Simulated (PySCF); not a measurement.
PySCF was given this input:
```python
from pyscf import gto, scf, dft

mol = gto.Mole()
mol.atom = '''
    O    -0.890264   -1.046493   -0.981578
    Ge   -0.135613   -0.047361    0.310441
    O    -0.261370    1.641596   -0.296750
    O     1.619040   -0.431866    0.208358
    H    -1.662828   -0.651932   -1.382051
    H     0.453484    2.212240   -0.020595
    H     1.809713   -1.350635    0.028302
'''
mol.basis = 'def2-svp'
mol.charge = 0
mol.spin = 1
mol.verbose = 4
mol.build()

mf = dft.UKS(mol)
mf.xc = 'pbe0'
mf.kernel()
```

Problem. What does this run give for the number of basis functions, nuclear repulsion energy, total energy, dipole moment, <S^2>, Mulliken (on the basis functions themselves) charges in atom order?

Solution. 
```json
{
  "number_of_basis_functions": "89",
  "nuclear_repulsion_energy": "304.7109 Eh",
  "total_energy": "-2303.5707 Eh",
  "dipole_moment": "0.89 D",
  "<S^2>": "0.754",
  "Mulliken (on the basis functions themselves) charges in atom order": "O1 -0.45, Ge2 0.76, O3 -0.45, O4 -0.45, H5 0.19, H6 0.19, H7 0.19"
}
```

These values belong to the state on which the SCF converged, which isn't shown to be the lowest.
